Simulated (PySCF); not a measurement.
Species: C6H9FO2.
SMILES with atom numbers: `[CH3:1][O:2][C@@H:3]1[CH:4]=[CH:5][O:6][CH2:7][C@@H:8]1[F:9]` (hydrogens: H10, H11, H12 on C1; H13 on C3; H14 on C4; H15 on C5; H16, H17 on C7; H18 on C8)

Method used: PBE0-D3(BJ)/def2-SVP geometry optimisation, gas phase in PySCF.

(1) List the bond lengths, angles and torsions at this level.

Results:

(1) 
```json
{"bond": "C1–O2", "length (pm)": "140.1"}
{"bond": "O2–C3", "length (pm)": "140.8"}
{"bond": "C3–C4", "length (pm)": "149.9"}
{"bond": "C4=C5", "length (pm)": "134.1"}
{"bond": "C5–O6", "length (pm)": "134.4"}
{"bond": "O6–C7", "length (pm)": "141.3"}
{"bond": "C7–C8", "length (pm)": "151.6"}
{"bond": "C8–F9", "length (pm)": "137.5"}
{"bond": "C3–C8", "length (pm)": "152.7"}
{"bond": "C1–H10, C1–H11, C1–H12", "length (pm)": "110.3"}
{"bond": "C3–H13", "length (pm)": "110.8"}
{"bond": "C4–H14", "length (pm)": "109.1"}
{"bond": "C5–H15", "length (pm)": "109.3"}
{"bond": "C7–H16", "length (pm)": "110.5"}
{"bond": "C7–H17", "length (pm)": "109.8"}
{"bond": "C8–H18", "length (pm)": "110.4"}
```

Bonds in one row agree within 1 pm and their mean is given. A selection of angles:
```json
{"angle": "O2–C1–H10", "degrees": "107.2"}
{"angle": "O2–C1–H11", "degrees": "111.5"}
{"angle": "O2–C1–H12", "degrees": "112.6"}
{"angle": "H10–C1–H11", "degrees": "108.2"}
{"angle": "H10–C1–H12", "degrees": "108.8"}
{"angle": "C1–O2–C3", "degrees": "115.3"}
{"angle": "O2–C3–C4", "degrees": "109.7"}
{"angle": "O2–C3–C8", "degrees": "111.3"}
{"angle": "O2–C3–H13", "degrees": "109.6"}
{"angle": "C4–C3–C8", "degrees": "107.2"}
{"angle": "C4–C3–H13", "degrees": "109.7"}
{"angle": "C8–C3–H13", "degrees": "109.3"}
{"angle": "C3–C4–C5", "degrees": "121.8"}
{"angle": "C3–C4–H14", "degrees": "119.2"}
{"angle": "C5–C4–H14", "degrees": "119.0"}
{"angle": "C4–C5–O6", "degrees": "125.6"}
{"angle": "C4–C5–H15", "degrees": "122.9"}
{"angle": "O6–C5–H15", "degrees": "111.5"}
{"angle": "C5–O6–C7", "degrees": "114.8"}
{"angle": "O6–C7–C8", "degrees": "111.0"}
{"angle": "O6–C7–H16", "degrees": "110.0"}
{"angle": "O6–C7–H17", "degrees": "107.4"}
{"angle": "C8–C7–H16", "degrees": "107.8"}
{"angle": "C8–C7–H17", "degrees": "111.2"}
{"angle": "H16–C7–H17", "degrees": "109.5"}
{"angle": "C7–C8–F9", "degrees": "108.1"}
{"angle": "C7–C8–H18", "degrees": "110.1"}
{"angle": "F9–C8–H18", "degrees": "108.5"}
{"angle": "C3–C8–C7", "degrees": "109.0"}
{"angle": "C3–C8–F9", "degrees": "111.4"}
{"angle": "C3–C8–H18", "degrees": "109.6"}
```

Dihedral angles: C1–O2–C3–C4 -150°; O2–C3–C4–C5 -102° (anticlinal); C3–C4–C5–O6 1° (synperiplanar); C4–C5–O6–C7 12° (synperiplanar); C5–O6–C7–C8 -44° (synclinal); O6–C7–C8–F9 -175° (antiperiplanar); O2–C3–C8–C7 71° (synclinal).

The 6-membered ring C3–C4–C5–O6–C7–C8 has internal angles of 107.2° to 125.6°; it is puckered, 0.21 Å rms from its mean plane, widest ring torsion 64°. The 4 C–C bonds span 1.341 Å (C4=C5, drawn double) to 1.527 Å (C3–C8, drawn single), a spread of 0.186 Å. Of the pairs four or more bonds apart, F9···H12 is among the closest relative to their van der Waals radii: 2.36 Å, 88 % of the sum of Bondi's values. The 4 C–O bonds span 1.344 Å (C5–O6, drawn single) to 1.413 Å (O6–C7, drawn single), a spread of 0.069 Å. O2 (ether oxygen) is bent (angle 115.3°).

Point group: C1 (no symmetry element, even within 0.4 Å). Whether it is a minimum is left open (no frequencies). The numbers are those of one conformer.

The run took 7.1 min wall, 4.8 min CPU on one thread, Intel Xeon at 2.50 GHz (x86_64), no GPU, on a shared host, and the process peaked at 0.82 GiB of memory. That covers the optimisation of the geometry.
